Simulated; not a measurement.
Reactions of CH₅GeNO₂ (`N[C](=O)[GeH2][OH]`).

Gas-phase electronic energies from the program, PBE0-D4/def2-TZVP geometries. CCSD(T)/CBS adds triple-zeta CCSD(T) − MP2 to the extrapolated MP2 energy (def2 sets, frozen cores). This one scheme is used for every species. Functionals use def2-TZVPP. B3LYP here is the variant with VWN-RPA as its local correlation; programs differ in this. For Br, Ge, Se outer-core shells are correlated without core-valence functions, which leaves a few kJ/mol of doubt a bond. Scalar relativity is left out up to krypton. One conformer a species, not always the lowest.

```tsv
reaction	CCSD(T)/CBS(def2) (kJ/mol)
`N[C](=O)[GeH2][OH]` + `C[Se]C(O)O` → `C[Se][GeH2][OH]` + `NC(=O)C(O)O`	?
`N[C](=O)[GeH2][OH]` + `N[SiH](Cl)Br` → `N[C](=O)[GeH2][Cl]` + `N[SiH](O)Br`	-62
`N[C](=O)[GeH2][OH]` + NH₃ → `[NH2][GeH2][OH]` + `NC=O`	?
`N[C](=O)[GeH2][OH]` + `O[SiH2]O` → `O[SiH2][O][GeH2][OH]` + `NC=O`	?
`N[C](=O)[GeH2][OH]` + `N[SiH3]` → `[OH][GeH2][NH][SiH3]` + `NC=O`	-46
`N[C](=O)[GeH2][OH]` + CH₃SH → `C[S][GeH2][OH]` + `NC=O`	-66
`N[C](=O)[GeH2][OH]` + `O[SiH](O)O[SiH2]F` → `[OH][GeH2][O][SiH](O)O` + `NC(=O)[SiH2]F`	60
`N[C](=O)[GeH2][OH]` + `N[SiH3]` → `NC(=O)N[SiH3]` + `[OH][GeH3]`	-26
`N[C](=O)[GeH2][OH]` + `N[SiH](O)Cl` → `[OH][GeH2][NH][SiH](O)Cl` + `NC=O`	-52
```

Q: Fill in the missing values. (Best estimate.)

A: the program gave: `N[C](=O)[GeH2][OH]` + `C[Se]C(O)O` → `C[Se][GeH2][OH]` + `NC(=O)C(O)O`: -115.1 kJ/mol; `N[C](=O)[GeH2][OH]` + NH₃ → `[NH2][GeH2][OH]` + `NC=O`: -22.8 kJ/mol; `N[C](=O)[GeH2][OH]` + `O[SiH2]O` → `O[SiH2][O][GeH2][OH]` + `NC=O`: -70.3 kJ/mol.

Largest T1 diagnostic: 0.016, for `NC=O`.

Wall-clock times of runs on species here (4 to 12 atoms): PBE0-D4/def2-TZVPP single point (23 runs), 0.3 to 6 s each on 2 to 4 threads, plus one NVIDIA H100 GPU for 2 of the runs; PBE0-D4/def2-TZVP vibrational analysis (15 runs), 7 s to 3.2 min each on 2 to 4 threads. They ran on various AMD EPYC, Arm Neoverse and Intel Xeon processors (where recorded). Some hosts and some GPUs were shared with other jobs. The program was a development build.
